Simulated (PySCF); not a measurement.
B3LYP has the VWN-RPA correlation part, as in Gaussian. 

```xyz
14

Al     0.1293     0.1292     0.1297
Al     0.2149    -1.2508    -2.1509
Al    -1.2542    -2.1493     0.2089
Al    -2.1483     0.2168    -1.2553
Al     0.1508    -1.2606     2.4482
Al    -1.2568     2.4499     0.1560
Al     2.4509     0.1537    -1.2547
Al     0.0967     1.4852    -2.1748
Al     1.4817    -2.1773     0.0922
Al    -2.1779     0.0911     1.4810
Al     0.0235     1.4913     2.4020
Al     1.4950     2.3996     0.0296
Al     2.3987     0.0231     1.4967
H     -1.6043    -1.6021    -1.6086
```

Charge 0, multiplicity 1.

**Question.** Give the Mulliken and meta-Löwdin atomic charges from B3LYP-D3(BJ)/def2-SVP in PySCF.

**Answer.** 
```
atom  Mulliken (e)  meta-Löwdin (e)
----  ------------  ---------------
Al1          -1.88            -0.12
Al2           0.18             0.06
Al3           0.18             0.06
Al4           0.18             0.06
Al5           0.17             0.02
Al6           0.17             0.02
Al7           0.17             0.02
Al8           0.15            -0.02
Al9           0.15            -0.02
Al10          0.15            -0.02
Al11          0.18             0.01
Al12          0.18             0.01
Al13          0.18             0.01
H14          -0.13            -0.06
```
